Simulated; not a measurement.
Hs V, configuration [Rn] 5f14 6d4. All-electron calculation, Dirac Kohn-Sham, PBE, spin-unpolarised, spherical densities, finite nucleus; open shells fill j = l - 1/2 first; Fermi nuclear charge, rms radius 5.97 fm (estimated from 0.836 A^(1/3) + 0.57 fm). Program: a radial shooting solver on a logarithmic mesh with Libxc functionals.

Spin-orbit splittings of the eigenvalues, e(l+1/2) - e(l-1/2), with zeta = 2 splitting/(2l+1) and mean radii in bohr:

shell  occ.  splitting (eV)  zeta (eV)  <r> j=l-1/2  <r> j=l+1/2
2p        6            8832       5888      0.03386      0.04655
3p        6            2117       1411       0.1056       0.1282
3d       10           378.3      151.3       0.1095       0.1158
4p        6           594.1      396.0       0.2404       0.2822
4d       10           99.62      39.85       0.2741       0.2855
4f       14           28.84      8.240       0.2655       0.2708
5p        6           164.6      109.7       0.4981       0.5823
5d       10           23.76      9.504       0.6224       0.6489
5f       14           4.503      1.287       0.7912       0.8114
6p        6           30.99      20.66        1.108        1.340
6d        4           2.615      1.046        1.721        1.809

The run behind this took 0.2 s (wall time) on one thread (processor not recorded).
